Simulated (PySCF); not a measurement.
H5NSi. Atoms are numbered in the order given.

```xyz
7

Si    -0.5756    -0.0027     0.0000
N      1.1463     0.0581     0.0000
H     -1.0586     0.6901     1.2196
H     -1.0586     0.6901    -1.2196
H     -1.1700    -1.3700     0.0000
H      1.6607    -0.1896     0.8302
H      1.6607    -0.1896    -0.8302
```
Charge 0, spin multiplicity 1.

The structure is a stationary point at ωB97X-D3(BJ)/def2-TZVP.

Computed with ωB97X/def2-TZVPD (PySCF).

Mulliken values depend strongly on the basis, most of all with diffuse functions as here. ESP charges are fitted to the potential on shells at 1.4 to 2.0 van der Waals radii. Atomic charges (e):

```
atom  meta-Löwdin    IAO  ESP fit  Mulliken
----  -----------  -----  -------  --------
Si1    (withheld)   0.82     0.57      0.33
N2     (withheld)  -0.88    -1.00     -0.42
H3     (withheld)  -0.15    -0.10     -0.11
H4     (withheld)  -0.15    -0.10     -0.11
H5     (withheld)  -0.18    -0.15     -0.11
H6     (withheld)   0.27     0.39      0.21
H7     (withheld)   0.27     0.39      0.21
```

Problem. Fill in the missing entries. (An estimate is asked for; the answer gives what the named calculation found.)

Solution. 
- Si1, meta-Löwdin: 0.66
- N2, meta-Löwdin: -0.74
- H3, meta-Löwdin: -0.12
- H4, meta-Löwdin: -0.12
- H5, meta-Löwdin: -0.15
- H6, meta-Löwdin: 0.23
- H7, meta-Löwdin: 0.23
